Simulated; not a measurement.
Calculated with an electronic-structure code (gas phase, PBE0-D4/def2-TZVP geometries, no zero-point term in ΔE). CBS: MP2 limit from def2 TZ/QZ plus the TZ coupled-cluster correction, frozen cores. DFT in def2-TZVPP. Each species was taken in one conformer, which may not be the lowest.

Reaction (cleavage of the B–B bond): `BB[SiH2]C` + `CN[SiH2][SiH3]` → `BN(C)[SiH2][SiH3]` + `B[SiH2]C`

```
  level  ΔE (kJ/mol)
PBE0-D4       -124.8
   PBE0       -122.3
```

Q: What does CCSD(T)/CBS give? (Best estimate.)

A: Computed: -139.4 kJ/mol. The listed levels differ from it by 14.6, 17.1 kJ/mol.

Largest T1 diagnostic among the species: 0.013.

The D4 term adds −5.1 kJ/mol with B3LYP and −2.5 kJ/mol with PBE0; it sums over pairs of atoms, weighted by their polarisabilities, and B3LYP, whose exchange is more repulsive, gets the larger term. Leaving LDA and LC-ωPBE aside and taking each functional with its dispersion term where it has one, the values, not all of them listed here, spread over 21.7 kJ/mol, from BHLYP-D4 to B97M-V. LDA lies −10.4 kJ/mol from PBE without D4.

B3LYP here is the variant with VWN-RPA as its local correlation; programs differ in this.

CCSD(T)/CBS has its own doubt, a few kJ/mol and more with outer-core shells, so smaller differences from it don't rank the levels.

Wall-clock times of runs on species here (10 to 15 atoms): PBE0-D4/def2-TZVPP single point (4 runs), 1.8 to 4.6 s each; CCSD(T)/def2-TZVPP single point (4 runs), 36 s to 18 min each. They ran on 2 to 4 threads of Arm Neoverse V1 or Arm Neoverse V2 (where recorded). Some hosts were shared with other jobs. The program was a development build.
